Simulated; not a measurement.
Reaction (silylene formation by 1,1-elimination): `C#C[Si](C)(F)Cl` → `F[Si]Cl` + `C#CC`

Gas-phase electronic energies from the program, PBE0-D4/def2-TZVP geometries. CCSD(T)/CBS adds triple-zeta CCSD(T) − MP2 to the extrapolated MP2 energy (def2 sets, frozen cores). This one scheme is used for every species. DFT in def2-TZVPP.

`C#C[Si](C)(F)Cl`:

Cartesian coordinates in Å:
```
C -0.438 -1.908 -1.757
C 0.053 -1.101 -1.008
Si 0.736 0.138 0.127
C -0.565 1.026 1.075
F 1.718 -0.608 1.130
Cl 1.864 1.450 -0.955
H -0.865 -2.623 -2.421
H -0.115 1.761 1.746
H -1.242 1.546 0.394
H -1.147 0.318 1.669
```

`F[Si]Cl`:

```xyz
3

F    -1.208   -0.575   -0.325
Si    0.259   -0.084   -0.745
Cl    0.949    0.659    1.070
```

`C#CC`:

```xyz
7

C     0.506    1.007   -1.273
C     0.149    0.296   -0.375
C    -0.283   -0.562    0.711
H     0.823    1.637   -2.069
H    -1.299   -0.925    0.539
H     0.375   -1.429    0.806
H    -0.272   -0.023    1.661
```

```
      level  ΔE (kcal/mol)
LDA (SPW92)           52.0
    BLYP-D4           44.9
```

(1) What does CCSD(T)/CBS give? (An estimate is asked.)

Largest T1 diagnostic among the species: 0.014.

Results:

(1) The program gave: +53.2 kcal/mol. The listed levels differ from it by -1.2, -8.3 kcal/mol.

In def2-TZVPP, CCSD(T) changes the Hartree–Fock value by +2.1 kcal/mol (the triples alone add +0.5 kcal/mol) and MP2 changes it by +6.2 kcal/mol. At CCSD(T), def2-SVP lies −6.2 kcal/mol from the extrapolated value and def2-TZVPP −1.0 kcal/mol. From BLYP to BHLYP (50 % exact exchange), in def2-TZVPP and without D4, ΔE moves by +10.5 kcal/mol.

CCSD(T)/CBS has its own doubt, a few kJ/mol and more with outer-core shells, so smaller differences from it don't rank the levels.

Wall times of runs on species here (3 to 10 atoms): CCSD(T)/def2-SVP single point (3 runs), 0.45 to 6.5 s each; BLYP-D4/def2-TZVPP single point (3 runs), 0.6 to 2.6 s each; PBE0-D4/def2-TZVPP single point (3 runs), 0.75 to 3.6 s each; PBE0-D4/def2-TZVP relaxation (3 runs), 4.9 to 34 s each; CCSD(T)/def2-TZVPP single point (3 runs), 2.9 s to 3.5 min each; PBE0-D4/def2-TZVP vibrational analysis (3 runs), 9.5 s to 3 min each. They ran on 2 to 4 threads of AMD EPYC 7R13 or Arm Neoverse V1. The hosts were shared, and the program was a development build.
